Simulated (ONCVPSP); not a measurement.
# Pseudopotential generation for Re (Z = 75): ONCV, PBE, scalar-relativistic.

| Quantity | Value |
| --- | --- |
| Element | Re (Z = 75) |
| Generator | ONCVPSP 4.0.1 |
| Type | optimised norm-conserving Vanderbilt (ONCV) |
| Functional | PBE |
| Relativity | scalar-relativistic |
| Frozen core | [Xe] 4f14 |
| Valence charge | 7 |
| Reference configuration | 5d5 6s2 |
| Partial waves | 6s: rc 0.95 bohr, ncon 3, nbas 8, qcut 7.2 1/bohr, 2 projectors, debl 2.7 Ha; p scattering state at 0.3 Ha: rc 1.90 bohr, ncon 4, nbas 8, qcut 4 1/bohr, 2 projectors, debl 0.4 Ha; 5d: rc 2.00 bohr, ncon 4, nbas 8, qcut 7.5 1/bohr, 3 projectors, debl 0.9 Ha |
| Local potential | polynomial inside 0.85 bohr (lpopt 5, dvloc0 3 Ha) |
| Core correction | Teter function, fcfact 5.5, rcfact 1.75 |

(1) Does the generator finish with these settings?

Answers

(1) No. ONCVPSP 4.0.1 stopped with "ERROR pspot: first pseudo wave function has node, program will stop": the optimised pseudo-wave of the first projector has a node, so the radial equation cannot be inverted for a potential. The 6s radius of 0.95 bohr lies inside the outermost node of the all-electron wave at 1.24 bohr. It happened in the s channel.

Run time: the ONCVPSP run behind this lasted 0.41 s of wall time on one thread (processor not recorded).
